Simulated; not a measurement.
Pulling on the Si1–Br3 bond in BrHSi (SMILES [SiH]Br) (multiplicity 1 held, fragments rigid). Energies count from the point at 2.267 Å.
Geometry at that point (charge 0, multiplicity 1):
```xyz
3

Si    -0.89670    -0.76105     1.06218
H     -1.89252    -1.22929     0.00777
Br     0.41275     0.33954    -0.42510
```

R- and RO- levels are restricted; in cc, def2 and unpolarised 6-31G sets they are followed outwards from rest.

Cores are frozen in the correlated methods. Filled d and f shells under p-block atoms count as core.

Run with an electronic-structure code. Each number belongs to the level named beside it.

Question: One of these levels gives 134.77 kcal/mol for the energy at R = 7.253 Å. Name it.
(A) R-MP2/def2-TZVPP
(B) R-CCSD(T)/def2-TZVPP
(C) R-wB97X-V/def2-TZVPP
(D) R-PBE/def2-TZVPP

Answer: C, R-wB97X-V/def2-TZVPP. The others give 93.83 (R-PBE/def2-TZVPP), 119.25 (R-MP2/def2-TZVPP), -65.76 (R-CCSD(T)/def2-TZVPP). The negative R-CCSD(T) value is a failure of the method, not the bond's true energy: on a closed-shell reference its curve turns over as the bond breaks.

Doubts at one or more of the structures used: a restricted determinant that unrestricted orbitals would lower (R-PBE/def2-TZVPP, R-wB97X-V/def2-TZVPP, R-MP2/def2-TZVPP, R-CCSD(T)/def2-TZVPP); other coupled-cluster roots lie near (R-CCSD(T)/def2-TZVPP); T1 above 0.05 (R-CCSD(T)/def2-TZVPP).
